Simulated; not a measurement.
Reactions of `C[CH2][AlH][TeH]`.

Computed with an electronic-structure code on PBE0-D4/def2-TZVP structures; ΔE is electronic, products minus reactants. CCSD(T)/CBS is the MP2 limit (def2-TZVPP, def2-QZVPP) plus CCSD(T) − MP2 in def2-TZVPP, frozen cores. This one scheme is used for every species. DFT in def2-TZVPP. Triplets are unrestricted, without spin–orbit coupling. def2 core potentials past Kr. For Br, I, Se, Te outer-core shells are correlated without core-valence functions, which leaves a few kJ/mol of doubt a bond. Scalar relativity is left out up to krypton. Each species was taken in one conformer, which may not be the lowest.

| reaction | HF/CBS(def2) (kcal/mol) | ωB97X-V (kcal/mol) |
| --- | --- | --- |
| `C[CH2][AlH][TeH]` + `O[SiH3]` → `C[CH2][AlH][O][SiH3]` + H₂Te | -13.1 | -10.0 |
| `C[CH2][AlH][TeH]` + `N[SiH2]CCl` → `N[SiH2][AlH][TeH]` + `CCCCl` | 5.5 | 5.9 |
| `C[CH2][AlH][TeH]` → `[CH2]` (triplet) + `[CH3][AlH][TeH]` | 64.6 | 102.9 |
| `C[CH2][AlH][TeH]` + H₂ → H₂Te + `C[CH2][AlH2]` | 21.1 | 25.4 |
| `C[CH2][AlH][TeH]` + `C=N` → `C=[N][AlH][CH2]C` + H₂Te | 10.4 | 11.3 |
| `C[CH2][AlH][TeH]` + `[SiH3]NB[SeH]` → `[SiH3][NH][AlH][TeH]` + `CCB[SeH]` | 0.0 | 1.0 |
| `C[CH2][AlH][TeH]` + H₂ → `[CH3][AlH][TeH]` + CH₄ | -24.9 | -20.1 |
| `C[CH2][AlH][TeH]` + CH₄ → `[CH3][AlH][TeH]` + `CC` | -3.6 | -1.7 |
| `C[CH2][AlH][TeH]` + HI → `C[CH2][AlH][I]` + H₂Te | -11.0 | -9.0 |
| `C[CH2][AlH][TeH]` + `C=CCBr` → `C=CC[TeH]` + `C[CH2][AlH][Br]` | -15.6 | -14.5 |

Problem. Give the CCSD(T)/CBS values in the same order. (Estimate.)

Solution. The program gave: -8.1, 6.4, 100.7, 28.5, 13.5, 0.3, -19.5, -1.3, -8.3, -15.0 kcal/mol.

Largest T1 diagnostic: 0.012, for `C=[N][AlH][CH2]C`.

Wall times of runs on species here (2 to 14 atoms): PBE0-D4/def2-TZVPP single point (23 runs), 0.05 to 4.2 s each; wB97X-V/def2-TZVPP single point (23 runs), 0.15 to 12 s each; PBE0-D4/def2-TZVP relaxation (23 runs), 0.15 s to 1.8 min each; CCSD(T)/def2-TZVPP single point (23 runs), 0.1 s to 8.8 min each. They ran on 2 to 4 threads of various AMD EPYC, Arm Neoverse and Intel Xeon processors (where recorded). Some hosts were shared, and the program was a development build.
